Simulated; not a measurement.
Question: These are the eigenvalues of the occupied orbitals of an atom or ion with whole-number occupations (eV). All-electron calculation, scalar-relativistic Kohn-Sham, LDA (Slater exchange, VWN5 correlation), spin-polarised, spherical densities, finite nucleus; Fermi nuclear charge, rms radius of each element as measured or else 0.836 A^(1/3) + 0.57 fm. Program: a radial shooting solver on a logarithmic mesh with Libxc functionals.

orbital  eigenvalue
1s up     -112316.4

Which element is it, and in what charge state? The configuration may be excited. Open shells, if any, are filled with parallel spins first.

Answer: Z = 86, radon, charge +85: Rn85+ in 1s1. The 1s level, -4127.6 hartree, gives Z - s = 90.9 by -(Z - s)^2/2, which with screening and relativity narrows Z to a few neighbours, and with so few levels the electron count can be read from the list.

Time and hardware: the run behind this took 0.03 s (wall time) on one thread (processor not recorded).
